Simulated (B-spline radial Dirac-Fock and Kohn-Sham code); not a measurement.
**Scattering functions of Lr⁷⁹⁺**

System: the Lr⁷⁹⁺ ion, [Ar] 3d6.

The run's input, task.json:

```json
{"items": [{
  "Z": 103,
  "q": 79,
  "cfg": [[1, 0, 2], [2, 0, 2], [2, 1, 6], [3, 0, 2], [3, 1, 6], [3, 2, 6]],
  "A": 266,
  "rrms": 5.9465,
  "do": ["scatter"],
  "s": [0.0, 0.05, 0.1, 0.15, 0.2, 0.25, 0.3, 0.35, 0.4, 0.45, 0.5, 0.6, 0.7, 0.8, 0.9, 1.0, 1.1, 1.2, 1.4, 1.6, 1.8, 2.0, 2.5, 3.0, 3.5, 4.0, 5.0, 6.0],
  "pz": [0, 0.1, 0.2, 0.3, 0.4, 0.5, 0.6, 0.8, 1.0, 1.2, 1.4, 1.6, 1.8, 2.0, 2.5, 3.0, 4.0, 5.0, 7.0, 10.0, 15.0, 20.0, 30.0, 40.0, 60.0, 100.0],
  "hv_scatter": [2000, 5000, 8047.8, 20000, 30000, 50000, 500000, 1000000]
}]}
```

Command: `python xray_run.py task.json out`

These are calculated numbers from a B-spline atomic structure program; the model is Dirac-Fock orbitals of the configuration average with a finite nucleus. f₀ is the Fourier transform of the spherical electron density, S the Waller-Hartree incoherent function, and s = sin θ/λ.

```
s (Å⁻¹)      f₀       S
      0  24.000   0.000
   0.05  23.995   0.004
    0.1  23.982   0.017
   0.15  23.959   0.038
    0.2  23.926   0.068
   0.25  23.885   0.107
    0.3  23.835   0.153
   0.35  23.775   0.208
    0.4  23.707   0.271
   0.45  23.630   0.342
    0.5  23.545   0.420
    0.6  23.348   0.600
    0.7  23.119   0.809
    0.8  22.859   1.045
    0.9  22.569   1.306
      1  22.251   1.590
    1.1  21.907   1.896
    1.2  21.539   2.220
    1.4  20.740   2.914
    1.6  19.872   3.656
    1.8  18.952   4.427
      2  18.000   5.212
    2.5  15.587   7.153
      3  13.303   8.957
    3.5  11.301  10.560
      4   9.652  11.953
      5   7.380  14.194
      6   6.107  15.883
```

f₀ starts at the number of electrons, 24, and has fallen to half at s ≈ 3.33 Å⁻¹. The sum of ⟨r²⟩ over the electrons is 0.2505 bohr².
